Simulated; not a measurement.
Computed with an electronic-structure code on PBE0-D4/def2-TZVP structures; ΔE is electronic, products minus reactants. CCSD(T)/CBS is the MP2 limit (def2-TZVPP, def2-QZVPP) plus CCSD(T) − MP2 in def2-TZVPP, frozen cores. DFT in def2-TZVPP. B3LYP here is the variant with VWN-RPA as its local correlation; programs differ in this. For Sc outer-core shells are correlated without core-valence functions, which leaves a few kJ/mol of doubt a bond. Scalar relativity is left out up to krypton. Each species was taken in one conformer, which may not be the lowest.

`C[O][Sc]([F])[F]` + `C[SiH](O)O[SiH3]` → `[F][Sc]([F])[O][SiH3]` + `CO[SiH](C)O`  (redistribution)

`C[O][Sc]([F])[F]`:

Cartesian coordinates in Å:
```
C -1.007 1.072 0.086
O -0.061 0.058 0.015
Sc 1.205 -1.282 -0.099
F 0.782 -3.008 0.422
F 2.898 -0.909 -0.750
H -0.775 1.875 -0.624
H -2.008 0.689 -0.142
H -1.033 1.506 1.092
```

`C[SiH](O)O[SiH3]`:

Cartesian coordinates in Å:
```
C 0.670 1.697 -0.609
Si -0.494 0.784 0.500
O 0.255 0.667 1.959
O -0.841 -0.697 -0.104
Si -0.210 -2.140 -0.540
H 0.869 2.697 -0.218
H 0.253 1.797 -1.613
H 1.624 1.168 -0.685
H -1.806 1.463 0.648
H -0.252 0.324 2.696
H 1.110 -1.959 -1.202
H -1.147 -2.795 -1.486
H -0.033 -3.006 0.655
```

`[F][Sc]([F])[O][SiH3]`:

Cartesian coordinates in Å:
```
F -0.245 -3.271 0.111
Sc 0.191 -1.753 -0.838
F 0.811 -1.900 -2.568
O 0.007 -0.061 -0.043
Si -0.154 1.403 0.667
H -1.482 1.507 1.328
H -0.039 2.485 -0.347
H 0.910 1.589 1.690
```

`CO[SiH](C)O`:

Z-matrix (Å, degrees):
```
C
O 1 1.406
H 1 1.098 2 111.7
H 1 1.092 2 108.6 3 119.3
H 1 1.096 2 111.3 3 -121.6
Si 2 1.640 1 123.5 3 48.9
O 6 1.648 2 112.4 1 63.2
C 6 1.845 2 106.7 1 -178.4
H 6 1.494 2 108.0 1 -55.4
H 7 0.957 6 117.8 2 -90.8
H 8 1.093 6 110.1 2 -63.8
H 8 1.092 6 110.8 2 176.6
H 8 1.092 6 110.8 2 55.9
```

| level | ΔE (kJ/mol) | difference from CCSD(T)/CBS |
| --- | --- | --- |
| r2SCAN-D4 | 4.0 | 2.4 |
| PBE0-D4 | 4.4 | 2.8 |
| B3LYP-D4 | 6.5 | 4.9 |
| ωB97X-V | 2.7 | 1.1 |
| r2SCAN | 3.6 | 2.0 |
| PBE0 | 3.3 | 1.7 |
| HF/def2-TZVPP | 1.8 | 0.2 |
| CCSD/def2-TZVPP | 1.9 | 0.3 |
| MP2/def2-QZVPP | 2.4 | 0.8 |
| MP2/CBS(def2) | 2.3 | 0.7 |
| CCSD(T)/CBS | 1.6 | 0 |

Largest T1 diagnostic among the species: 0.016.

CCSD(T)/CBS has its own doubt, a few kJ/mol and more with outer-core shells, so smaller differences from it don't rank the levels.

Wall-clock times of runs on species here (8 to 13 atoms): PBE0-D4/def2-TZVPP single point (4 runs), 2.9 to 13 s each on 2 to 4 threads, plus one NVIDIA H100 GPU for 2 of the runs; r2SCAN-D4/def2-TZVPP single point (4 runs), 3.5 to 18 s each on 2 to 4 threads, plus one NVIDIA H100 GPU for 2 of the runs; PBE0-D4/def2-TZVP relaxation (4 runs), 18 to 61 s each on 2 to 4 threads, plus one NVIDIA H100 GPU for 2 of the runs; PBE0-D4/def2-TZVP vibrational analysis (2 runs), 1.8 to 1.9 min each on 4 threads. They ran on various AMD EPYC and Arm Neoverse processors. The hosts and some GPUs were shared with other jobs. The program was a development build.
